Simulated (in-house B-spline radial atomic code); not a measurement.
Ionisation energies along the 49-electron series, configuration [Kr] 4d10 4f3, as differences of self-consistent energies. NIST's values go from ground level to ground level; the uncertainty of those that are theory runs from under 0.1 % in few-electron ions to several per cent in heavy many-electron ones. Computed with an all-electron radial atomic-structure program (B-spline basis): non-relativistic Hartree-Fock, average of the configuration, point nuclei.

This level leaves out relativity, spin-orbit splitting included, which matters for heavy ions.

| ion | configuration after | ionisation energy (eV) | IE/(q+1)² (eV) | -ε less Coulomb ΔSCF (eV) | tabulated value (eV) | tabulated kind | computed minus tabulated (eV) |
| --- | --- | --- | --- | --- | --- | --- | --- |
| Bk48+ | [Kr] 4d10 4f2 | 2537.3 | 1.0568 | 2.6708 | 2490 | tabulated theory | 47 |
| Cf49+ | [Kr] 4d10 4f2 | 2634.1 | 1.0536 | 2.6791 | 2580 | tabulated theory | 54 |
| Es50+ | [Kr] 4d10 4f2 | 2732.7 | 1.0506 | 2.6871 | 2680 | tabulated theory | 53 |
| Fm51+ | [Kr] 4d10 4f2 | ? | ? | ? | ? | tabulated theory | ? |
| Md52+ | [Kr] 4d10 4f2 | 2934.9 | 1.0448 | 2.7023 | 2860 | tabulated theory | 75 |
| No53+ | [Kr] 4d10 4f2 | ? | ? | ? | ? | tabulated theory | ? |
| Lr54+ | [Kr] 4d10 4f2 | 3144.0 | 1.0393 | 2.7166 | 3060 | tabulated theory | 84 |

Q: Fill in the row of Fm51+.

A: ionisation energy (eV): 2832.9; IE/(q+1)² (eV): 1.0477; -ε less Coulomb ΔSCF (eV): 2.6948; tabulated value (eV): 2760; computed minus tabulated (eV): 73.

Q: Fill in the row of No53+.

A: ionisation energy (eV): 3038.6; IE/(q+1)² (eV): 1.042; -ε less Coulomb ΔSCF (eV): 2.7096; tabulated value (eV): 2950; computed minus tabulated (eV): 89.

Time and hardware: 14 timed runs behind this took 0.05 to 0.09 s of wall time each (median 0.08 s), on one thread (processor not recorded).
